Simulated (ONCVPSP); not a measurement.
# caesium: excitation energies, all-electron against ONCV

ONCVPSP 4.0.1 input, shortened (lines: element, Z, core and valence counts, functional; n l f; lmax; l rc ep ncon nbas qcut; lloc lpopt rc5 dvloc0; l nproj debl; icmod fcfact rcfact), PBE, scalar-relativistic:

```
  Cs 55.00   10    2        4      upf
    1    0    2.00
    2    0    2.00
    2    1    6.00
    3    0    2.00
    3    1    6.00
    3    2   10.00
    4    0    2.00
    4    1    6.00
    4    2   10.00
    5    0    2.00
    5    1    6.00
    6    0    1.00
    2
    0    4.00    0.00    5    8    1.70
    1    2.35    0.00    4    7    3.70
    2    4.15    0.14    3    7    2.00
    4    1    2.00    0.00
    0    1    1.80
    1    2    0.40
    2    3    2.80
    0    0.00    0.00
```

In the p channel the program set the typed energies aside and used -0.497, 0.250 Ha. In the d channel the program set the typed energies aside and used 0.050, 2.850, 5.650 Ha.

Energies are relative to the spin-unpolarised reference configuration 5p6 6s1; without spin polarisation the order of configurations can differ from experiment. Not all tests gave a result: 1 of 4 tests not solved or not reliable.

```json
{"valence configuration": "5p6 6s0", "charge": "+1", "ΔE all-electron (eV)": "3.863", "error AE − PS (meV)": "+8.6"}
{"valence configuration": "5p6 6s0.5", "charge": "+0.5", "ΔE all-electron (eV)": "1.471", "error AE − PS (meV)": "+2.0"}
{"valence configuration": "5p6 6s0 6p1", "charge": "0", "ΔE all-electron (eV)": "1.371", "error AE − PS (meV)": "+2.8"}
```

Levels in the configuration 5p6 6s0:

```csv
level,all-electron (eV),pseudo (eV)
5p,-18.670,-18.619
```

Note: ghosts flagged at negative energy: s at -42.6 eV; no localised positive-energy state flagged. A true bound ghost makes a file unfit for plane-wave use.

The ONCVPSP run behind this took 7.1 s of wall time on one thread (processor not recorded).
